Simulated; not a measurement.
The tennessine ion Ts0.5+, 116.5 electrons, occupied as [Rn] 5f14 6d10 7s2 7p4.5 (fractional occupations, a model configuration).

Calculated with a radial shooting solver on a logarithmic mesh with Libxc functionals: Dirac Kohn-Sham, LDA (Slater exchange, Perdew-Wang correlation), spin-unpolarised, spherical densities, point nucleus; open shells are shared between the two j in proportion to 2j + 1.

Energy parts (eV):
| part | energy |
|---|---|
| total | -1464296.52 |
| kinetic | 2312078.81 |
| electron-nucleus | -4265500.37 |
| Hartree | 509518.31 |
| exchange-correlation | -20393.28 |

Orbitals (lengths in bohr, moments of r in powers of bohr; <r^-3> diverges for s and p1/2; r(max) is where P^2 peaks):
| orbital | occ. | eigenvalue (eV) | <r> | r(max) | <r^4> | <r^-3> | small-component weight |
|---|---|---|---|---|---|---|---|
| 1s1/2 | 2 | -218969.1 | 0.008834 | 0.004497 | 4.458e-08 | - | 2.36e-01 |
| 2s1/2 | 2 | -45586.63 | 0.03633 | 0.03122 | 5.160e-06 | - | 5.91e-02 |
| 2p1/2 | 2 | -44154.00 | 0.02789 | 0.01966 | 2.655e-06 | - | 5.92e-02 |
| 2p3/2 | 4 | -29988.08 | 0.04239 | 0.03282 | 9.608e-06 | 87960 | 4.26e-02 |
| 3s1/2 | 2 | -12338.95 | 0.09751 | 0.09112 | 0.0001906 | - | 2.07e-02 |
| 3p1/2 | 2 | -11721.01 | 0.09006 | 0.08273 | 0.0001539 | - | 2.07e-02 |
| 3p3/2 | 4 | -8262.579 | 0.1160 | 0.1081 | 0.0003875 | 24440 | 1.57e-02 |
| 3d3/2 | 4 | -7442.732 | 0.09855 | 0.08129 | 0.0002305 | 4445 | 1.56e-02 |
| 3d5/2 | 6 | -6895.774 | 0.1053 | 0.08724 | 0.0002872 | 2833 | 1.47e-02 |
| 4s1/2 | 2 | -3615.599 | 0.2097 | 0.2026 | 0.003582 | - | 8.16e-03 |
| 4p1/2 | 2 | -3326.149 | 0.2056 | 0.1974 | 0.003453 | - | 8.04e-03 |
| 4p3/2 | 4 | -2325.353 | 0.2524 | 0.2435 | 0.007582 | 7315 | 6.12e-03 |
| 4d3/2 | 4 | -1922.548 | 0.2432 | 0.2294 | 0.007051 | 1314 | 5.89e-03 |
| 4d5/2 | 6 | -1771.805 | 0.2551 | 0.2407 | 0.008420 | 803.8 | 5.53e-03 |
| 4f5/2 | 6 | -1244.785 | 0.2338 | 0.1952 | 0.006633 | 222.0 | 5.17e-03 |
| 4f7/2 | 8 | -1199.775 | 0.2393 | 0.1999 | 0.007200 | 199.0 | 5.02e-03 |
| 5s1/2 | 2 | -993.5914 | 0.4118 | 0.4017 | 0.05008 | - | 3.19e-03 |
| 5p1/2 | 2 | -864.5978 | 0.4180 | 0.4051 | 0.05440 | - | 3.05e-03 |
| 5p3/2 | 4 | -567.2609 | 0.5075 | 0.4899 | 0.1171 | 2168 | 2.26e-03 |
| 5d3/2 | 4 | -393.8248 | 0.5310 | 0.5025 | 0.1480 | 357.5 | 2.02e-03 |
| 5d5/2 | 6 | -353.8679 | 0.5560 | 0.5250 | 0.1776 | 213.9 | 1.87e-03 |
| 5f5/2 | 6 | -146.1487 | 0.6205 | 0.5520 | 0.3161 | 46.52 | 1.45e-03 |
| 5f7/2 | 8 | -137.0026 | 0.6350 | 0.5637 | 0.3472 | 41.04 | 1.39e-03 |
| 6s1/2 | 2 | -211.3102 | 0.8183 | 0.7807 | 0.7685 | - | 1.03e-03 |
| 6p1/2 | 2 | -162.5686 | 0.8650 | 0.8148 | 0.9823 | - | 9.19e-04 |
| 6p3/2 | 4 | -92.9796 | 1.081 | 1.003 | 2.427 | 479.8 | 6.08e-04 |
| 6d3/2 | 4 | -38.1369 | 1.308 | 1.149 | 5.811 | 58.11 | 4.13e-04 |
| 6d5/2 | 6 | -31.8513 | 1.395 | 1.214 | 7.643 | 32.95 | 3.64e-04 |
| 7s1/2 | 2 | -28.6932 | 1.858 | 1.668 | 21.78 | - | 2.11e-04 |
| 7p1/2 | 1.5 | -16.5951 | 2.173 | 1.879 | 43.79 | - | 1.50e-04 |
| 7p3/2 | 3 | -8.3277 | 3.003 | 2.531 | 165.7 | 48.25 | 7.38e-05 |

The highest occupied level is 7p3/2 at -8.328 eV. The density falls to 0.001 e/bohr^3 at r = 4.72 bohr. Summed over all electrons, <r^2> = 89.90 bohr^2, which gives a Langevin (diamagnetic) susceptibility term of -71.2 x 10^-6 cm^3/mol.

Run time: the run behind this took 0.26 s (wall time) on one thread (processor not recorded).
